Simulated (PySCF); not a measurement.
Isomers of [C8H20P]+ (charge +1). Method used: PBE0-D3(BJ)/def2-SVP geometry optimisation, gas phase in PySCF. Energies are electronic, without zero-point or thermal terms, for one conformer each. No frequencies were run at this level. Point groups hold within 0.08 Å.

Problem. Order them by energy at this level, lowest first, and give relative energies in kcal/mol.
A. `[CH3:1][CH2:2][P+:3]([CH2:4][CH3:5])([CH2:6][CH3:7])[CH2:8][CH3:9]` (charge +1) with C1–C2–P3–C4 -179°, C2–P3–C4–C5 179°, C2–P3–C6–C7 61°, C2–P3–C8–C9 -59°
B. `[CH3:1][CH2:2][CH2:3][CH2:4][P@@H+:5]([CH3:6])[CH2:7][CH2:8][CH3:9]` (charge +1) with C1–C2–C3–C4 -175°, C2–C3–C4–P5 -59°, C3–C4–P5–C6 -174°, C4–P5–C7–C8 -173°, P5–C7–C8–C9 -60°
C. `[CH3:1][CH2:2][P+:3]([CH3:4])([CH2:5][CH3:6])[CH:7]([CH3:8])[CH3:9]` (charge +1) with C1–C2–P3–C4 65°, C2–P3–C5–C6 -62°, C2–P3–C7–C8 -60°

Solution. C (0.0), A (0.4), B (14.0).

Neighbours under 5.0 kcal/mol apart (CC[P+](C)(CC)C(C)C and CC[P+](CC)(CC)CC) can change places with a better method, another conformer or zero-point energy.

```
            SMILES      E (Eh)  E rel (kcal/mol)  dipole about centre of mass (D)  point group       A, B, C (MHz)
CC[P+](C)(CC)C(C)C  -657.23453               0.0                             0.81           C1   1507, 1078, 860.7
  CC[P+](CC)(CC)CC  -657.23390               0.4                             0.01     near D2d   1264, 1254, 807.2
 CCCC[P@@H+](C)CCC  -657.21227              14.0                             3.28           C1  1747, 708.0, 571.5
```

Problem. How do the relative energies change in single points at PBE0/pcSseg-1 (no added dispersion term) on the same geometries?

Solution. 
```tsv
SMILES	PBE0-D3(BJ)/def2-SVP (kcal/mol)	PBE0/pcSseg-1 (kcal/mol)	shift
CC[P+](C)(CC)C(C)C	0.0	0.0	0.0
CC[P+](CC)(CC)CC	0.4	0.5	+0.1
CCCC[P@@H+](C)CCC	14.0	12.4	-1.6
```

Each column counts from its own lowest isomer. The order is unchanged; the largest shift is 1.6 kcal/mol.

Problem. As an exercise, what shares would exp(−E/RT) give at 500 K from these electronic energies alone (no entropy, no degeneracies)?

Solution. RT = 0.994 kcal/mol: CC[P+](C)(CC)C(C)C 59.8 %, CC[P+](CC)(CC)CC 40.2 %, CCCC[P@@H+](C)CCC under 0.1 %.

Wall times with 29 atoms in the input: PBE0/pcSseg-1 NMR shielding (3 runs), 55 to 68 s each; PBE0-D3(BJ)/def2-SVP geometry optimisation (3 runs), 2.2 to 3.4 min each. They ran on one thread of various AMD EPYC and Arm Neoverse processors. The times give a sense of scale, and aren't a controlled comparison. The hosts were shared with other jobs.
